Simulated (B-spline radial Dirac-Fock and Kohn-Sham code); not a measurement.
Core-level shifts of mendelevium with charge state

Level of theory: Dirac-Fock energy differences between relaxed states, corrected for Breit and QED terms; a B-spline atomic structure program. Each ion is free and in its tabulated ground configuration. The model has no electron correlation.

Reference: Md³²⁺, [Xe] 4f14 5d1, with L2 28440.4 eV, M1 8432.9 eV, M2 7996.8 eV, M4 5878.6 eV, N1 2982.8 eV, Kα1 (K-L3) 124166.9 eV, Kβ1 (K-M3) 139977.7 eV, Lα1 (L3-M5) 16752.1 eV. Shifts from it, in eV (a dash: the subshell is empty, belongs to an open shell averaged over j, or its hole state is left out as unreliable):

```csv
ion,configuration,L2,M1,M2,M4,N1,Kα1,Kβ1,Lα1
Md³³⁺,[Xe] 4f14,+50.9,+48.4,+48.6,+48.5,+45.4,+0.27,+2.77,+2.22
Md³⁴⁺,[Kr] 4d10 4f14 5s2 5p5,+105.9,+99.9,+100.2,+100.4,+93.5,+3.85,+9.52,+4.89
Md³⁵⁺,[Kr] 4d10 4f14 5s2 5p4,+161.6,+152.0,+152.4,+152.8,+142.2,+7.61,+16.55,+7.57
Md³⁶⁺,[Kr] 4d10 4f14 5s2 5p3,+217.2,+204.7,+204.5,+205.7,+191.2,+11.42,+23.72,+10.41
Md³⁷⁺,[Kr] 4d10 4f14 5s2 5p2,+275.0,+257.9,+258.5,+259.2,+240.7,+15.35,+31.12,+13.32
Md³⁸⁺,[Kr] 4d10 4f14 5s2 5p1,+332.7,+311.7,+312.3,+313.3,+290.7,+19.39,+38.73,+16.31
Md³⁹⁺,[Kr] 4d10 4f14 5s2,+391.0,+366.0,+366.8,+368.0,+341.1,+23.54,+46.56,+19.39
Md⁴⁰⁺,[Kr] 4d10 4f14 5s1,+453.0,+422.5,+424.8,+426.1,–,+26.84,+53.48,+22.49
Md⁴¹⁺,[Kr] 4d10 4f14,+515.5,+480.6,+483.4,+484.8,+446.4,+31.92,+62.27,+25.67
Md⁴²⁺,[Kr] 4d10 4f13,+604.6,+570.2,+573.0,+574.0,+523.1,+30.12,+61.33,+26.15
```

Over this range L2 (2p1/2) moves by +604.6 eV and Kα1 by +30.1 eV: a line is a difference of two levels that shift in the same direction.

Values without a named source are computed, but for edge energies of neutral atoms, which are taken from tables.
